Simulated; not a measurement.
Compare A (`CN(C)[SiH2]S`) with its isomer B (`NC(S)C[SiH3]`).

Program: an electronic-structure code. Geometries: PBE0-D4/def2-TZVP. ΔE: electronic, gas phase. CCSD(T)/CBS is the MP2 limit (def2-TZVPP, def2-QZVPP) plus CCSD(T) − MP2 in def2-TZVPP, frozen cores. Functionals use def2-TZVPP. One conformer a species, not always the lowest.

A:

Z-matrix (Å, degrees):
```
C
N 1 1.444
H 1 1.097 2 110.3
H 1 1.092 2 110.5 3 -119.1
H 1 1.099 2 112.4 3 120.4
C 2 1.443 1 113.6 3 -58.4
Si 2 1.709 1 120.4 3 145.0
H 6 1.097 2 110.4 1 59.2
H 6 1.092 2 110.5 1 178.2
H 6 1.100 2 112.5 1 -60.9
S 7 2.153 2 117.3 1 69.6
H 7 1.483 2 106.5 1 -168.3
H 7 1.482 2 108.8 1 -45.6
H 11 1.344 7 94.8 2 70.2
```

B:

Z-matrix (Å, degrees):
```
C
S 1 1.820
C 1 1.529 2 107.3
N 1 1.446 2 109.4 3 -126.9
H 1 1.094 2 107.4 3 116.8
H 2 1.342 1 95.6 3 180.0
Si 3 1.888 1 115.6 2 60.7
H 3 1.096 1 109.7 2 -63.3
H 3 1.096 1 108.0 2 -178.9
H 4 1.015 1 110.2 2 -178.5
H 4 1.014 1 110.1 2 62.5
H 7 1.484 3 112.0 1 -77.9
H 7 1.488 3 109.5 1 43.6
H 7 1.489 3 108.9 1 162.1
```

(1) Which is lower in electronic energy at CCSD(T)/CBS, and by how much? (An estimate is asked.)

(2) Give E(B) − E(A) in kcal/mol with HF/def2-TZVPP, PBE0-D4, B2PLYP, CCSD/def2-TZVPP, MP2/def2-TZVPP, PBE-D4, r2SCAN-D4. (An estimate is asked.)

Largest T1 diagnostic: 0.011.

Results:

(1) The program gave: A, by 31.0 kcal/mol.

(2) Computed: HF/def2-TZVPP 34.9, PBE0-D4 31.1, B2PLYP 32.6, CCSD/def2-TZVPP 31.6, MP2/def2-TZVPP 31.6, PBE-D4 30.3, r2SCAN-D4 31.9. None reverses the order clearly.

In def2-TZVPP, CCSD(T) changes the Hartree–Fock value by −4.0 kcal/mol (the triples alone add −0.6 kcal/mol) and MP2 changes it by −3.3 kcal/mol. From PBE to PBE0 (25 % exact exchange), in def2-TZVPP and without D4, E(B) − E(A) moves by +0.8 kcal/mol.

Wall-clock times of runs on species here (14 atoms): PBE-D4/def2-TZVPP single point (2 runs), 3.2 to 3.8 s each; PBE0-D4/def2-TZVPP single point (2 runs), 4 to 4.5 s each; r2SCAN-D4/def2-TZVPP single point (2 runs), 6.5 to 7 s each; PBE0-D4/def2-TZVP relaxation (2 runs), 31 to 39 s each; PBE0-D4/def2-TZVP vibrational analysis, 3.6 min; CCSD(T)/def2-TZVPP single point (2 runs), 13 to 14 min each. They ran on 4 threads of Arm Neoverse V2 (where recorded). Some hosts were shared, so the times are rough. The program was a development build.
